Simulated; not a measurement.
`[SiH3]C([SiH3])(Cl)Cl` + `O[SiH](F)F` → `F[SiH](F)O[SiH3]` + `[SiH3]C(Cl)Cl`  (ligand exchange at the Si–C bond)

Calculated with an electronic-structure code (gas phase, PBE0-D4/def2-TZVP geometries, no zero-point term in ΔE). CCSD(T)/CBS adds triple-zeta CCSD(T) − MP2 to the extrapolated MP2 energy (def2 sets, frozen cores). Functionals use def2-TZVPP. B3LYP here is the variant with VWN-RPA as its local correlation; programs differ in this. Each species was taken in one conformer, which may not be the lowest.

`[SiH3]C([SiH3])(Cl)Cl`:

```xyz
11

Si    1.344   -0.155    0.931
C    -0.191   -0.651   -0.069
Si   -1.163    0.771   -0.865
Cl    0.351   -1.737   -1.385
Cl   -1.303   -1.511    1.039
H     1.965   -1.387    1.469
H     2.276    0.559    0.023
H     0.910    0.746    2.028
H    -1.621    1.679    0.215
H    -2.314    0.193   -1.597
H    -0.254    1.493   -1.789
```

`O[SiH](F)F`:

```xyz
6

O     0.709   -0.514   -0.924
Si   -0.203    0.304    0.127
F     0.534    0.466    1.520
F    -1.547   -0.472    0.445
H     1.010   -1.402   -0.727
H    -0.502    1.618   -0.441
```

`F[SiH](F)O[SiH3]`:

Cartesian coordinates in Å:
```
F 2.356 0.246 -0.563
Si 1.183 -0.813 -0.619
F 1.470 -1.868 0.525
O -0.220 -0.092 -0.358
Si -1.264 0.808 0.541
H 1.196 -1.487 -1.918
H -2.520 0.943 -0.232
H -0.674 2.144 0.794
H -1.527 0.120 1.828
```

`[SiH3]C(Cl)Cl`:

```xyz
8

Si    0.616   -0.741   -0.180
C    -0.685    0.605    0.128
Cl   -0.367    1.988   -0.940
Cl   -0.651    1.078    1.839
H     0.305   -1.898    0.696
H     0.542   -1.143   -1.606
H     1.942   -0.169    0.145
H    -1.702    0.279   -0.083
```

```json
{"level": "r2SCAN-D4", "ΔE (kJ/mol)": "-103.7"}
{"level": "PBE0-D4", "ΔE (kJ/mol)": "-97.8"}
{"level": "B3LYP-D4", "ΔE (kJ/mol)": "-108.3"}
{"level": "SCS-MP2/def2-TZVPP", "ΔE (kJ/mol)": "-110.8"}
{"level": "CCSD(T)/def2-TZVPP", "ΔE (kJ/mol)": "-105.2"}
{"level": "HF/def2-QZVPP", "ΔE (kJ/mol)": "-144.6"}
{"level": "MP2/def2-QZVPP", "ΔE (kJ/mol)": "-103.0"}
{"level": "HF/CBS(def2)", "ΔE (kJ/mol)": "-145.0"}
```

Task: What does CCSD(T)/CBS give? (Best estimate.)

Result: Computed: -104.6 kJ/mol. The listed levels differ from it by 0.9, 6.8, -3.7, -6.2, -0.6, -40.0, 1.6, -40.4 kJ/mol.

Largest T1 diagnostic among the species: 0.012.

The D4 term adds +9.9 kJ/mol with B3LYP and +5.2 kJ/mol with PBE0; it sums over pairs of atoms, weighted by their polarisabilities, and B3LYP, whose exchange is more repulsive, gets the larger term. In def2-TZVPP, CCSD(T) changes the Hartree–Fock value by +36.8 kJ/mol (the triples alone add +6.5 kJ/mol) and MP2 changes it by +39.6 kJ/mol.

CCSD(T)/CBS has its own doubt, a few kJ/mol and more with outer-core shells, so smaller differences from it don't rank the levels.

Wall-clock times of runs on species here (6 to 11 atoms): PBE0-D4/def2-TZVPP single point (4 runs), 2.1 to 5.5 s each; r2SCAN-D4/def2-TZVPP single point (4 runs), 2.8 to 7 s each; B3LYP-D4/def2-TZVPP single point (4 runs), 2.7 to 8 s each; PBE0-D4/def2-TZVP relaxation (4 runs), 17 to 35 s each; CCSD(T)/def2-TZVPP single point (4 runs), 24 s to 4 min each; PBE0-D4/def2-TZVP vibrational analysis (3 runs), 49 s to 2.1 min each. They ran on 2 to 4 threads of various Arm Neoverse and Intel Xeon processors (where recorded). Some hosts were shared, and the program was a development build.
